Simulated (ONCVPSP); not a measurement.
# PBEsol ONCV dataset for polonium (Po), fully relativistic all-electron reference.

Input for ONCVPSP 4.0.1:

```
# ATOM AND REFERENCE CONFIGURATION
# atsym  z   nc   nv     iexc    psfile
  Po 84.00   13    2  -116133      upf
#
#   n    l    f
    1    0    2.00
    2    0    2.00
    2    1    6.00
    3    0    2.00
    3    1    6.00
    3    2   10.00
    4    0    2.00
    4    1    6.00
    4    2   10.00
    4    3   14.00
    5    0    2.00
    5    1    6.00
    5    2   10.00
    6    0    2.00
    6    1    3.00
#
# PSEUDOPOTENTIAL AND OPTIMIZATION
# lmax
    2
#
#   l,   rc,      ep,       ncon, nbas, qcut
    0    1.80    0.00    4    7    3.50
    1    2.45    0.00    4    7    2.80
    2    2.05    0.39    4    9    5.40
#
# LOCAL POTENTIAL
# lloc, lpopt,  rc(5),   dvloc0
    4    5    1.45    6.00
#
# VANDERBILT-KLEINMAN-BYLANDER PROJECTORs
# l, nproj, debl
    0    3    3.80
    1    1    0.40
    2    2    3.50
#
# MODEL CORE CHARGE
# icmod, fcfact, rcfact
    3    3.75    1.20
#
# LOG DERIVATIVE ANALYSIS
# epsh1, epsh2, depsh
   -2.00    5.00    0.02
#
# OUTPUT GRID
# rlmax, drl
    6.00    0.01
#
# TEST CONFIGURATIONS
# ncnf
    4
# nvcnf
#   n    l    f
    2
    6    0    2.00
    6    1    4.00
#
    2
    6    0    2.00
    6    1    2.00
#
    2
    6    0    2.00
    6    1    1.00
#
    2
    6    0    1.00
    6    1    5.00
#
```

Command:

```bash
oncvpspr.x < Po.dat > Po.out
```

Output (shortened: citation, most of the input echo, consistency checks and plot data are left out):

```
[... start of the log left out ...]
    4    0    2.00    -3.5103236D+01
    4    1    6.00    -2.5345523D+01    -3.0379118D+01
    4    2   10.00    -1.6744789D+01    -1.7683762D+01
    4    3   14.00    -6.5567438D+00    -6.7764436D+00
    5    0    2.00    -6.6094306D+00
    5    1    6.00    -3.9447708D+00    -4.9455876D+00
    5    2   10.00    -1.4773799D+00    -1.6044116D+00
    6    0    2.00    -9.1723853D-01
    6    1    3.00    -4.5028991D-01    -5.5455128D-01

Reference configufation results
  iterations    25
  all-electron total energy (Ha)   -2.22415481D+04

Begin loop to  construct optimized pseudo wave functions
and semi-local pseudopoentials for all angular momenta

   Wellstate for l =  0  n =  8 kap= -1
     eigenvalue =   2.8828
     asymptotic potential =   3.3828
     half-point radius =  3.0792

   Wellstate for l =  0  n = 10 kap= -1
     eigenvalue =   6.6828
     asymptotic potential =   7.1828
     half-point radius =  3.5368

Calculating optimized projector #   1

 for l=   0

    Fraction of norm inside rc  0.399518
    Optimizing pswf for qcut=   3.50 a_B^-1,  ecut=   6.14 Ha
    Residual kinetic energy error=  6.06D-03 Ha
 ERROR pspot:  first pseudo wave function has node,          program will stop
 ERROR pspot: try changing psp parameters for this l
```

The run stopped because the optimised pseudo-wave of the first projector has a node, so the radial equation cannot be inverted for a potential.

The run took about 0.51 s on one core of a shared server CPU.
